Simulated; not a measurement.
Two members of one family (InEt3 adduct), computed with an electronic-structure code in the gas phase; def2 core potentials for In, no spin–orbit coupling. Binding counts from free atoms in the multiplicity of their measured ground term, without zero-point energy. A dash marks a value that wasn't run or was left out as unsound. The structures are stationary points that may keep the symmetry of their start. Remarks come from the PBE and PBE0 runs and from stability tests at other levels; not every state was tested. HOMO above LUMO (over both spins in singlets and doublets, within one spin in higher multiplets; at PBE or PBE0), or a gap under 0.15 eV within one spin, warns that the state may not be the lowest or that an electron is smeared out.

First: In(H2S)Et3 (singlet, charge 0, r2SCAN-D4/def2-SVP geometry).

```tsv
atom	x (Å)	y (Å)	z (Å)
In1	-0.202	0.097	0.201
S2	0.573	-0.261	-2.594
H3	0.132	0.969	-2.940
H4	1.829	0.192	-2.372
C5	1.409	1.565	0.560
C6	1.376	2.194	1.954
H7	1.329	2.352	-0.213
H8	2.380	1.062	0.392
H9	2.189	2.929	2.109
H10	0.429	2.727	2.143
H11	1.480	1.437	2.751
C12	0.165	-2.009	0.722
C13	1.563	-2.497	0.341
H14	-0.612	-2.626	0.236
H15	0.003	-2.121	1.810
H16	1.738	-3.551	0.626
H17	1.739	-2.437	-0.748
H18	2.355	-1.899	0.826
C19	-2.226	0.792	-0.321
C20	-3.028	-0.215	-1.144
H21	-2.137	1.756	-0.851
H22	-2.754	1.021	0.623
H23	-4.042	0.149	-1.394
H24	-2.536	-0.455	-2.103
H25	-3.154	-1.172	-0.612
```

```
              level  HOMO (eV)  LUMO (eV)  gap (eV)  vertical triplet (eV)  binding per atom (eV)
    PBE-D4/def2-SVP      -4.94      -0.94      4.00                      –                   3.77
   PBE-D4/def2-TZVP      -5.05      -1.35      3.70                      –                   3.75
r2SCAN-D4/def2-TZVP      -5.24      -1.08      4.16                   4.36                   3.71
   PBE0-D4/def2-SVP      -6.10       0.06      6.16                      –                   3.74
  PBE0-D4/def2-TZVP      -6.16      -0.35      5.81                   4.60                   3.71
```

Remarks: gap within one spin near zero at PBE or PBE0 (triplet), HOMO above LUMO (triplet).

Second: In(PH3)Et3 (singlet, charge 0, r2SCAN-D4/def2-SVP geometry).

```csv
atom,x (Å),y (Å),z (Å)
In1,0.5456,0.2631,-0.4034
P2,-1.6579,-0.7858,1.1656
H3,-1.9661,-0.2089,2.4294
H4,-1.6792,-2.1384,1.6054
H5,-2.9889,-0.7677,0.6607
C6,1.0588,-1.7025,-1.2576
C7,-0.0801,-2.3556,-2.0376
H8,1.3977,-2.3560,-0.4332
H9,1.9397,-1.5635,-1.9101
H10,0.1964,-3.3438,-2.4531
H11,-0.9749,-2.5210,-1.4087
H12,-0.4077,-1.7318,-2.8866
C13,1.6173,0.9799,1.3848
C14,1.9871,-0.1310,2.3652
H15,0.9912,1.7479,1.8749
H16,2.5259,1.5087,1.0445
H17,2.5159,0.2459,3.2614
H18,1.0967,-0.6748,2.7342
H19,2.6424,-0.8866,1.9004
C20,-0.7523,1.6539,-1.5156
C21,-1.4549,2.6774,-0.6256
H22,-1.4857,1.0583,-2.0890
H23,-0.1286,2.1653,-2.2707
H24,-2.1083,3.3647,-1.1968
H25,-2.0966,2.1972,0.1353
H26,-0.7338,3.3051,-0.0737
```

Task: Estimate how these quantities change from the first to the second (second minus first).

Result: 
```tsv
level	Δ HOMO (eV)	Δ LUMO (eV)	Δ gap (eV)	Δ vertical triplet (eV)	Δ binding per atom (eV)
PBE-D4/def2-SVP	0.02	0.28	0.26	–	-0.05
PBE-D4/def2-TZVP	0.01	0.37	0.36	–	-0.05
r2SCAN-D4/def2-TZVP	0.02	0.34	0.32	0.10	-0.04
PBE0-D4/def2-SVP	0.03	0.16	0.13	–	-0.05
PBE0-D4/def2-TZVP	0.03	0.27	0.24	0.12	-0.04
```

Remarks: gap within one spin near zero at PBE or PBE0 (triplet), HOMO above LUMO (triplet).

Wall times with 25 to 26 atoms in the input: PBE-D4/def2-SVP single point (2 runs), 3.5 to 3.9 s each; PBE0-D4/def2-SVP single point (2 runs), 6 to 6.5 s each; PBE-D4/def2-TZVP single point (3 runs), 6.5 to 48 s each; r2SCAN-D4/def2-TZVP single point (4 runs), 13 s to 2 min each; r2SCAN-D4/def2-SVP relaxation (2 runs), 35 to 84 s each; PBE0-D4/def2-TZVP single point (7 runs), 15 s to 6.6 min each. They ran on 4 threads of Arm Neoverse V2. Launch command: `dft run in.yaml --threads 4 --pin off --events-out ev --progress --plain --max-ram 6963MiB`. The times give a sense of scale, and aren't a controlled comparison. The hosts were shared, and the program was a development build.
